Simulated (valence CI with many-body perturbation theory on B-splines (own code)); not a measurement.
## Hs XXVII: E2, M1 decay

Level of theory: configuration interaction combined with many-body perturbation theory (CI+MBPT): four valence electrons over a frozen Dirac-Fock core [Xe] 4f14 5d10, radial functions for each j: 8 s, 8 p, 9 d, 9 f, 6 g, 3 h, 2 i, with the one-electron correlation potential Σ1, the two-electron term Σ2, the three-electron term Σ3, Breit, model QED; selected CI, second order for the rest, scaled by the run's own slope (own B-spline code, finite nucleus).

No measured spectrum was set against this ion. As an estimate, large intervals hold to a few tenths of a per cent, small ones and those within an open d or f shell to about a per cent. Core correlation moves these levels by up to 13000 cm⁻¹, and in measured spectra 5 to 20 % of such shifts remained as error; rates that hang on mixing are uncertain with them. The start configuration was taken from a lighter ion of the sequence.

Lines 1 to 50 of 103 in falling wavelength, among levels below 124920 cm⁻¹, chosen from the decays that carry over 1 % of a level's rate. Wavelengths and rates use the calculated energies. Electric multipoles are in the length gauge, E1 and E2 with the static RPA response of the core. S is in atomic units (e²a₀⁴ for E2 and M2, e²a₀⁶ for E3), for M1 in squared Bohr magnetons. Weak lines are less certain than strong ones. Lines between different terms over intervals too small for the method are left out, as are lines whose strength nearly cancels. Where a level lies close to another of its J and parity, the split of strength between their lines is uncertain. The highest levels of a list are the least certain.

Levels are named by their leading jj configuration (3d3/2^4 stands for four electrons in 3d with j = 3/2), which in mixed levels can hold well under half, so a name can repeat and another be missing. Letters in brackets count levels of one name in rising energy.

```csv
λ vac (nm),Upper,Lower,Type,A (s⁻¹),S (a.u.)
2094,(5f5/2^3 6s) J=2 [a],(5f5/2^3 6s) J=1,M1,2.69e+00,4.58e+00
1492,(5f5/2^3 6s) J=3,(5f5/2^3 6s) J=2 [b],M1,8.29e+00,7.14e+00
1329,(5f5/2^2 5f7/2 6s) J=7 [b],(5f5/2^2 5f7/2 6s) J=8,M1,2.31e+00,3.02e+00
1102,(5f5/2^2 5f7/2 6s) J=0,(5f5/2^2 5f7/2 6s) J=1 [a],M1,3.27e+01,1.62e+00
1039,(5f5/2^3 6s) J=2 [b],(5f5/2^3 6s) J=2 [a],M1,1.38e+00,2.86e-01
882.8,(5f5/2^3 6s) J=5,(5f5/2^3 6s) J=4,M1,4.58e+01,1.28e+01
743.1,(5f5/2^2 5f7/2 6s) J=7 [b],(5f5/2^2 5f7/2 6s) J=6 [b],M1,8.59e+00,1.96e+00
740.1,(5f5/2^2 5f7/2 6s) J=8,(5f5/2^2 5f7/2 6s) J=7 [a],M1,5.19e+01,1.33e+01
712.2,(5f5/2^2 6s^2) J=2,(5f5/2^2 6s^2) J=4,E2,1.52e-03,1.24e-01
623.6,(5f5/2^2 5f7/2 6s) J=5 [b],(5f5/2^2 5f7/2 6s) J=5 [a],M1,4.39e+01,4.34e+00
612.5,(5f5/2^3 6s) J=3,(5f5/2^3 6s) J=2 [a],M1,2.20e+01,1.31e+00
596.6,(5f5/2^3 5f7/2) J=6,(5f5/2^3 5f7/2) J=5 [a],M1,1.10e+02,1.12e+01
489.1,(5f5/2^2 5f7/2 6s) J=7 [a],(5f5/2^2 5f7/2 6s) J=6 [a],M1,3.07e+02,2.00e+01
475.4,(5f5/2^2 5f7/2 6s) J=7 [b],(5f5/2^2 5f7/2 6s) J=7 [a],M1,1.46e+01,8.71e-01
404.9,(5f5/2^2 5f7/2 6s) J=6 [b],(5f5/2^2 5f7/2 6s) J=5 [a],M1,7.61e+01,2.44e+00
401.8,(5f5/2 5f7/2 6s^2) J=6,(5f5/2 5f7/2 6s^2) J=5,M1,1.71e+02,5.36e+00
400.2,(5f5/2^2 5f7/2 6s) J=2 [a],(5f5/2^3 6s) J=2 [b],M1,9.23e+01,1.10e+00
385.9,(5f5/2^2 5f7/2 6s) J=3 [a],(5f5/2^3 6s) J=2 [b],M1,9.04e+01,1.35e+00
356.8,(5f5/2^2 5f7/2 6s) J=6 [b],(5f5/2^2 5f7/2 6s) J=6 [a],M1,1.20e+01,2.62e-01
350.6,(5f5/2^3 5f7/2) J=6,(5f5/2 5f7/2 6s^2) J=5,M1,1.71e+01,3.55e-01
341.3,(5f5/2 5f7/2^2 6s) J=8,(5f5/2^2 5f7/2 6s) J=7 [b],M1,1.84e+02,4.61e+00
332.3,(5f5/2 5f7/2^2 6s) J=7,(5f5/2^2 5f7/2 6s) J=6 [b],M1,1.04e+02,2.13e+00
318.1,(5f5/2 5f7/2^2 6s) J=6 [b],(5f5/2^2 5f7/2 6s) J=6 [c],M1,1.24e+02,1.92e+00
306.0,(5f5/2^3 5f7/2) J=1,(5f5/2^4) J=2,M1,7.89e+02,2.51e+00
296.1,(5f5/2^2 5f7/2 6s) J=4 [c],(5f5/2^3 6s) J=3,M1,1.14e+03,9.83e+00
288.9,(5f5/2^2 5f7/2 6s) J=2 [a],(5f5/2^3 6s) J=2 [a],M1,2.68e+02,1.20e+00
281.4,(5f5/2^2 5f7/2 6s) J=3 [a],(5f5/2^3 6s) J=2 [a],M1,5.91e+02,3.42e+00
280.7,(5f5/2^2 5f7/2^2) J=6,(5f5/2 5f7/2 6s^2) J=6,M1,3.40e+02,3.62e+00
277.2,(5f5/2 5f7/2^2 6s) J=6 [a],(5f5/2^2 5f7/2 6s) J=6 [b],M1,2.97e+02,3.05e+00
276.7,(5f5/2 5f7/2^2 6s) J=5,(5f5/2^2 5f7/2 6s) J=4 [c],M1,4.54e+02,3.92e+00
271.5,(5f5/2 5f7/2^2 6s) J=8,(5f5/2^2 5f7/2 6s) J=8,M1,7.83e+02,9.89e+00
271.5,(5f5/2 5f7/2 6s^2) J=1,(5f5/2^2 6s^2) J=0,M1,7.27e+02,1.62e+00
265.5,(5f5/2 5f7/2^2 6s) J=7,(5f5/2^2 5f7/2 6s) J=7 [a],M1,3.89e+02,4.04e+00
265.3,(5f5/2^3 5f7/2) J=5 [a],(5f5/2^4) J=4,M1,2.12e+03,1.62e+01
263.1,(5f5/2^2 5f7/2 6s) J=6 [a],(5f5/2^3 6s) J=5,M1,2.29e+03,2.01e+01
260.3,(5f5/2 5f7/2^2 6s) J=4,(5f5/2^2 5f7/2 6s) J=3 [b],M1,2.66e+02,1.57e+00
254.5,(5f5/2^3 5f7/2) J=3 [a],(5f5/2^4) J=2,M1,7.57e+01,3.24e-01
253.9,(5f5/2^2 5f7/2 6s) J=2 [a],(5f5/2^3 6s) J=1,M1,7.17e+02,2.18e+00
251.2,(5f5/2 5f7/2^2 6s) J=5,(5f5/2^2 5f7/2 6s) J=4 [b],M1,4.60e+02,2.98e+00
250.7,(5f5/2^3 5f7/2) J=2 [a],(5f5/2^4) J=2,M1,7.80e+02,2.28e+00
246.0,(5f5/2^2 5f7/2 6s) J=6 [c],(5f5/2^2 5f7/2 6s) J=5 [a],M1,7.35e+01,5.28e-01
243.3,(5f5/2^3 6s) J=2 [b],(5f5/2^3 6s) J=4,E2,5.66e-01,2.15e-01
241.9,(5f5/2^2 5f7/2 6s) J=5 [a],(5f5/2^3 6s) J=5,M1,7.37e+01,4.25e-01
241.1,(5f5/2^2 5f7/2 6s) J=7 [b],(5f5/2^2 5f7/2 6s) J=6 [a],M1,8.29e+01,6.46e-01
240.6,(5f5/2 5f7/2^2 6s) J=4,(5f5/2^2 5f7/2 6s) J=4 [b],M1,2.41e+02,1.12e+00
237.1,(5f5/2^3 5f7/2) J=3 [b],(5f5/2^4) J=2,M1,2.17e+03,7.50e+00
234.1,(5f5/2^2 5f7/2 6s) J=2 [c],(5f5/2^3 6s) J=3,M1,1.40e+02,3.32e-01
226.7,(5f5/2 5f7/2 6s^2) J=3,(5f5/2^2 6s^2) J=2,M1,1.59e+03,4.80e+00
223.6,(5f5/2 5f7/2^2 6s) J=6 [a],(5f5/2^2 5f7/2 6s) J=5 [b],M1,1.69e+02,9.10e-01
217.9,(5f5/2^2 5f7/2 6s) J=3 [c],(5f5/2^3 6s) J=2 [b],M1,8.63e+02,2.32e+00
```

Cost: the run behind this needed 6.8 min (wall time) on one thread of Intel Xeon at 2.3 GHz. The host was shared with other jobs.
